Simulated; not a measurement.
Gas-phase electronic energies from the program, PBE0-D4/def2-TZVP geometries. CCSD(T)/CBS is the MP2 limit (def2-TZVPP, def2-QZVPP) plus CCSD(T) − MP2 in def2-TZVPP, frozen cores. This one scheme is used for every species. DFT in def2-TZVPP. For Se outer-core shells are correlated without core-valence functions, which leaves a few kJ/mol of doubt a bond. Scalar relativity is left out up to krypton. Each species was taken in one conformer, which may not be the lowest.

Reaction (redistribution): `CO[SiH](C)[SeH]` + `BO` → `CO[SiH](C)O` + `B[SeH]`

| level | ΔE (kJ/mol) |
| --- | --- |
| r2SCAN-D4 | 11.1 |
| HF/def2-TZVPP | 8.6 |

(1) What does CCSD(T)/CBS give? (An estimate is asked.)

Largest T1 diagnostic among the species: 0.014.

Results:

(1) The calculation gave: +11.7 kJ/mol. The listed levels differ from it by -0.6, -3.1 kJ/mol.

The D4 term adds +5.4 kJ/mol with B3LYP and +3.1 kJ/mol with PBE0; it sums over pairs of atoms, weighted by their polarisabilities, and B3LYP, whose exchange is more repulsive, gets the larger term.

B3LYP here is the variant with VWN-RPA as its local correlation; programs differ in this.

CCSD(T)/CBS has its own doubt, a few kJ/mol and more with outer-core shells, so smaller differences from it don't rank the levels.

Wall-clock times of runs on species here (5 to 13 atoms): PBE0-D4/def2-TZVPP single point (4 runs), 0.65 to 13 s each on 2 threads, plus one NVIDIA H100 GPU for 2 of the runs; CCSD(T)/def2-QZVPP single point (2 runs), 37 s to 3.2 min each on 2 threads. The processor was AMD EPYC 7R13 (where recorded). Some hosts and some GPUs were shared, and the program was a development build.
